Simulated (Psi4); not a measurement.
MP2, SCS-MP2 and SOS-MP2 from spin components

System: H₃FOS₂Si (SMILES O[Si](F)(S)S), singlet, geometry from GFN2-xTB. Level: MP2/cc-pVDZ (Psi4). Sums are taken with unrounded values, so a last digit can differ.

Here is a job for Psi4.
```
memory 2 GB

molecule {
0 1
O    -0.33364030   -0.71151945    1.64266042
Si   -0.26949225   -0.12183502    0.14370161
F    -1.72136459   -0.34755819   -0.50582649
S     1.23192561   -1.27712598   -0.82584637
S     0.04745296    1.98484783    0.00982147
H    -0.97854403   -0.41873312    2.28383970
H     1.08469920   -2.32373272   -0.02964656
H     1.35808261    1.94478593    0.20153795
}

set {
  basis cc-pvdz
  freeze_core true
}

energy('mp2')
print_variables()
```

It gave an SCF energy of -1260.222585 Eh, a same-spin correlation energy of -0.191980 Eh and an opposite-spin one of -0.536047 Eh.

Q: Work out the MP2, SCS-MP2 (6/5 and 1/3) and SOS-MP2 (1.3 and 0) correlation and total energies.

A: MP2: -0.536047 + (-0.191980) = -0.728028 Eh, total -1260.950613 Eh, as the program printed. SCS-MP2: 1.2 × (-0.536047) + (-0.191980)/3 = -0.707250 Eh, total -1260.929835 Eh. SOS-MP2: 1.3 × (-0.536047) = -0.696862 Eh, total -1260.919447 Eh. Opposite spins carry 74 % of the MP2 correlation; same-spin pairs are already kept apart by exchange.
